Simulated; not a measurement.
An input meant for cyclo-(H2SiO)2 (Si2O2H4) (charge 0, singlet).

```yaml
crystal:
  periodic: [false, false, false]
  atoms:
    - {symbol: Si, position_ang: [-0.066504, -0.718337, -0.964925]}
    - {symbol: H, position_ang: [0.133972, -0.265086, -2.365969]}
    - {symbol: H, position_ang: [-0.359801, -2.174215, -0.910619]}
    - {symbol: O, position_ang: [-1.169177, 0.232115, -0.092220]}
    - {symbol: Si, position_ang: [0.066503, 0.718345, 0.964916]}
    - {symbol: H, position_ang: [-0.133976, 0.265042, 2.365944]}
    - {symbol: H, position_ang: [0.359802, 2.174225, 0.910666]}
    - {symbol: O, position_ang: [1.169181, -0.232089, 0.092198]}
basis:
  gaussian: {orbitals: def2-mTZVPP}
hamiltonian: {xc: {name: HF}}
correlation: {active_space: {window: {electrons: 6, orbitals: 2}}}
scf: {lower_state_search: off}
```

```sh
$ dft run in.yaml --threads 4 --pin off --events-out ev --progress --plain --max-ram 3916MiB
```

Output, abridged:

```
Functional definition: HF
1122 factors; integrals over basis functions are off by at most 9.7e-4 eV
mean field evaluation 1: about -19863.3207 eV, gradient 5.1e1 eV
mean field evaluation 2: about -19863.3212 eV, gradient 5.1e1 eV
mean field evaluation 4: about -19868.1200 eV, gradient 2.8e0 eV
mean field evaluation 8: about -19868.1521 eV, gradient 6.3e-2 eV
mean field -19868.15213050 eV, -730.1411236785 hartree, gradient 1.1e-6 eV, S^2 0.000000; 0 other end points of the search recorded, 0 dependent functions left out
reference -19868.15213050 eV, -730.1411236785 hartree; 24, 24 occupied and 98, 98 virtual orbitals, 1122 factors
Error: 6 electrons in 2 orbitals form no window around the highest filled level of the reference
```

In this input the active space doesn't fit the electrons. The run stopped with an error.

The calculation behind this (8 atoms in its input) lasted 0.85 s of wall time on 4 threads of Arm Neoverse V2. The host was shared with other jobs. The program was a development build.
